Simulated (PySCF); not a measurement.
Quadrupolar nuclei of Ga(NH2Me)Cl3 in NMR

Ga(NH2Me)Cl3, CH₅Cl₃GaN.
Geometry (PBE0-D3(BJ)/def2-SVP, Å), atoms numbered from 1 in this order:
```xyz
11
CH5Cl3GaN angstrom
Ga    -0.1915   -0.4222   -1.5158
N     -0.2227   -0.4401    0.5405
C      0.3998    0.7367    1.1628
H      0.2304   -1.3049    0.8433
H     -1.2054   -0.5249    0.8100
H      0.3420    0.6999    2.2599
H      1.4501    0.7831    0.8463
H     -0.1104    1.6351    0.7916
Cl     1.9370   -0.3903   -1.9013
Cl    -1.2799    1.4053   -1.9013
Cl    -1.2515   -2.2633   -1.9052
```

Computed at PBE0/pcSseg-1 (pcSseg-2 on Ga) (PySCF, non-relativistic):

```csv
atom,environment,nucleus,spin I,Q (b),CQ = χzz (MHz),η
Ga1,gallium bonded to 3 Cl and N,69Ga,3/2,0.171,29.087,0.041
N2,"nitrogen bonded to C, Ga and 2 H",14N,1,0.02044,-2.925,0.188
Cl9,chlorine bonded to Ga,35Cl,3/2,-0.0817,-38.369,0.088
```

Question: Give the quadrupolar product PQ = |CQ|√(1 + η²/3), the quadrupolar frequency νQ = 3|CQ|/[2I(2I − 1)] and the Larmor frequency ν0 = |g| × 7.62259 MHz/T × B at 18.8 T, with g(69Ga) = 1.34439, g(14N) = 0.40376, g(35Cl) = 0.54792.

Answer: 
| atom | PQ (MHz) | νQ (MHz) | ν0 (MHz) | νQ/ν0 |
| --- | --- | --- | --- | --- |
| Ga1 | 29.10 | 14.54 | 192.66 | 0.075 |
| N2 | 2.943 | 4.388 | 57.86 | 0.076 |
| Cl9 | 38.42 | 19.18 | 78.52 | 0.244 |

For Ga1: PQ = 29.09 × 1.0003, νQ = 29.09 × 0.5000, ν0 = 10.2477 MHz/T × 18.8 T.

Question: For half-integer spins with νQ below a tenth of ν0, find the second-order shift of the centre of gravity of the central transition at 18.8, 23.5 and 28.2 T.

Answer: δ = −(3/40)(PQ/ν0)² [I(I + 1) − 3/4]/[I²(2I − 1)²], in ppm:

```
       site  18.8 T  23.5 T  28.2 T
69Ga at Ga1    -570    -365    -253
```

Question: A static spin 1 shows, to first order, a doublet split by νQ with the field along z of the gradient, and by (3/4)|CQ|(1 + η) and (3/4)|CQ|(1 − η) along y and x. Give the last two for 14N.

Answer: N2: 2.607 and 1.781 MHz.

Question: Take a correlation time of 4 ps, isotropic tumbling and extreme narrowing. What quadrupolar relaxation rates and linewidths follow?

Answer: Rate = (3π²/10) PQ² τc (2I + 3)/[I²(2I − 1)], the same for T1 and T2; width = rate/π.

```
       site  spin factor (2I + 3)/[I²(2I − 1)]  1/T1 (s⁻¹)  T1 (ms)  linewidth (Hz)
69Ga at Ga1                              1.333       13400   0.0748            4260
  14N at N2                              5.000         513     1.95             163
35Cl at Cl9                              1.333       23300   0.0429            7420
```

The couplings are those of the rigid, isolated species; surroundings and motion change them. The calculation is non-relativistic, for gallium too. These gradients aren't converged with respect to the basis.

The run behind these numbers computed NMR shieldings as well. The run took 2.0 min wall, 85 s CPU (grids of density and orbitals included) on Intel Xeon at 2.50 GHz, one thread, shared host, and the process peaked at 1.1 GiB of memory.
